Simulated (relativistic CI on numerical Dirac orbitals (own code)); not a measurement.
## Radial parameters of Am⁷⁰⁺

Calculated at this level of theory: Dirac-Coulomb-Breit CI, orbitals from a KLI potential per configuration, model QED (radiative potential, 1s self-energy scaled to tabulated hydrogen-like ionisation energies), unscaled Slater integrals (own radial code, finite nucleus).

Slater integrals F^k, G^k are unscaled and averaged over j, outside the closed core [Ne]; ζ comes from projecting the Hamiltonian with its Breit term on Σ l·s of the shell.

- 3s²3p⁶3d⁷: F^2(3d,3d) = 809230, F^4(3d,3d) = 522540, ζ(3d) = 730550 cm⁻¹; <r>(3d) = 0.1261, <r^2>(3d) = 0.01842 (bohr units).
- 3s²3p⁵3d⁸: ζ(3p) = 6.0335e+06, F^2(3d,3d) = 808470, F^4(3d,3d) = 522030, F^2(3p,3d) = 705270, G^1(3p,3d) = 752580, G^3(3p,3d) = 500380, ζ(3d) = 726590 cm⁻¹; <r>(3p) = 0.1383, <r^2>(3p) = 0.02233, <r>(3d) = 0.1262, <r^2>(3d) = 0.01845 (bohr units).
- 3s²3p⁴3d⁹: F^2(3p,3p) = 693910, ζ(3p) = 6.0326e+06, F^2(3p,3d) = 704920, G^1(3p,3d) = 752630, G^3(3p,3d) = 500290, ζ(3d) = 722640 cm⁻¹; <r>(3p) = 0.1384, <r^2>(3p) = 0.02235, <r>(3d) = 0.1263, <r^2>(3d) = 0.01848 (bohr units).

Problem. Give the Racah parameters of the d shell in 3s²3p⁶3d⁷.

Solution. B = F²/49 − 5F⁴/441 = 10590 cm⁻¹ and C = 35F⁴/441 = 41472 cm⁻¹.

Averages of the first 10 configurations, taken without configuration mixing, which lowers the lowest level and can move excited configurations by several eV; other configurations of the list can lie among them:

| Configuration | Parity | States | Average energy above the lowest level (eV) |
| --- | --- | --- | --- |
| 3s²3p⁶3d⁷ | even | 120 | 288.8 |
| 3s²3p⁵3d⁸ | odd | 270 | 1300.5 |
| 3s²3p⁴3d⁹ | even | 150 | 2323.7 |
| 3s3p⁶3d⁸ | even | 90 | 2405.9 |
| 3p⁶3d⁹ | even | 10 | 4538.4 |
| 3s3p⁵3d⁹ | odd | 120 | 3415.2 |
| 3s²3p⁶3d⁶4s | even | 420 | 3478.3 |
| 3s²3p⁶3d⁶4p | odd | 1260 | 3900.4 |
| 3s²3p⁴3d⁸4s | even | 1350 | 5488.2 |
| 3s²3p⁶3d⁶4d | even | 2100 | 4291.0 |

Timing: the run behind this took 1.8 s (wall time) on one thread (processor not recorded).
